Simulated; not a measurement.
Correlation energies from several functionals, in hartree. Species: Fr+ [Rn]; Cr [Ar] 3d5 4s1; Re [Xe] 4f14 5d5 6s2; No [Rn] 5f14 7s2; Zr4+ [Kr]. Method: non-relativistic Kohn-Sham, exchange-only LDA, spin-polarised, spherical densities, point nucleus; computed with a radial shooting solver on a logarithmic mesh with Libxc functionals. Every spin shell is full or empty, so the densities are truly spherical. Functionals are evaluated on that one density, not self-consistently.

| functional | Fr+ | Cr | Re | No | Zr4+ |
|---|---|---|---|---|---|
| PW92 | -9.0583 | -1.9337 | -7.6626 | -10.970 | -3.4728 |
| VWN5 | -9.0941 | -1.9434 | -7.6949 | -11.012 | -3.4885 |
| Wigner | -4.6563 | -1.1068 | -3.9430 | -5.5265 | -1.9382 |
| Chachiyo | -8.9619 | -1.8972 | -7.5723 | -10.859 | -3.4264 |
| PBE | -5.3579 | -0.98016 | -4.4700 | -6.6105 | -1.8530 |
| PBEsol | -5.9913 | -1.1327 | -5.0159 | -7.3586 | -2.1158 |
| LYP | -4.6945 | -1.0059 | -3.9885 | -5.6494 | -1.8257 |
| AM05 | -8.5465 | -1.7719 | -7.2109 | -10.390 | -3.2164 |
| OP (B88) | -4.6077 | -0.96513 | -3.8955 | -5.5637 | -1.7758 |
| revTPSS | -5.4001 | -0.99888 | -4.5078 | -6.6570 | -1.8804 |
| SCAN | -5.3822 | -0.99025 | -4.5354 | -6.6880 | -1.8428 |
| Tao-Mo | -5.2396 | -0.92077 | -4.3651 | -6.4918 | -1.7758 |

Cost: 5 timed runs behind this needed 0.15 to 0.32 s of wall time each (median 0.26 s), on one thread (processor not recorded).
